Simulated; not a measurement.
Reactions of `BSBS`.

Calculated with an electronic-structure code (gas phase, PBE0-D4/def2-TZVP geometries, no zero-point term in ΔE). CCSD(T)/CBS adds triple-zeta CCSD(T) − MP2 to the extrapolated MP2 energy (def2 sets, frozen cores). This one scheme is used for every species. DFT in def2-TZVPP. For As, Se outer-core shells are correlated without core-valence functions, which leaves a few kJ/mol of doubt a bond. Scalar relativity is left out up to krypton. One conformer a species, not always the lowest. Close contacts that the SMILES don't draw, and that count in the energies: H···B 1.36 Å in `B[As](C)[SiH3]`; Se···B 2.25 Å in `B[SiH](F)[SeH]`.

```csv
reaction,PBE-D4 (kcal/mol),CCSD/CBS(def2) (kcal/mol),MP2/CBS(def2) (kcal/mol)
`BSBS` + `C[AsH][SiH3]` → `B[As](C)[SiH3]` + `SBS`,2.9,10.4,6.1
`BSBS` + `[OH][AlH][Cl]` → `SB[O][AlH][Cl]` + `BS`,-14.6,-16.8,-14.2
`BSBS` + H₂ → `BSB` + H₂S,18.8,13.8,17.8
`BSBS` + `C[Si](F)(F)[SiH3]` → `B[Si](F)(F)[SiH3]` + `CSBS`,39.8,41.0,43.5
`BSBS` + `O[SiH3]` → `[SiH3]OBS` + `BS`,-14.2,-15.7,-13.5
`BSBS` + `BBCl` → `SBBCl` + `BSB`,-3.0,-3.4,-3.1
`BSBS` + `FC[SiH2]CS` → `FC[SiH2]BS` + `BSCS`,23.9,27.3,29.2
`BSBS` + `N[SiH3]` → `[SiH3]NBS` + `BS`,-13.5,-14.4,-12.9
`BSBS` + `C#CO` → `OBS` + `BSC#C`,-22.3,-17.5,-24.9
`BSBS` + `C[SiH](F)[SeH]` → `B[SiH](F)[SeH]` + `CSBS`,27.2,37.3,35.9
```

(1) Give the CCSD(T)/CBS values in the same order. (An estimate is asked.)

Largest T1 diagnostic: 0.015, for `BSBS`.

Answers

(1) Computed: 8.3, -15.8, 15.6, 41.4, -15.0, -3.5, 27.0, -14.0, -20.1, 35.5 kcal/mol.

Wall-clock times of runs on species here (2 to 12 atoms): PBE-D4/def2-TZVPP single point (27 runs), 0.1 to 7.5 s each; PBE0-D4/def2-TZVPP single point (27 runs), 0.05 to 8.5 s each; CCSD(T)/def2-TZVPP single point (27 runs), 0.1 s to 3.4 min each; PBE0-D4/def2-TZVP vibrational analysis (23 runs), 0.15 s to 3.9 min each. They ran on 2 to 4 threads of various AMD EPYC, Arm Neoverse and Intel Xeon processors (where recorded). Some hosts were shared, and the program was a development build.
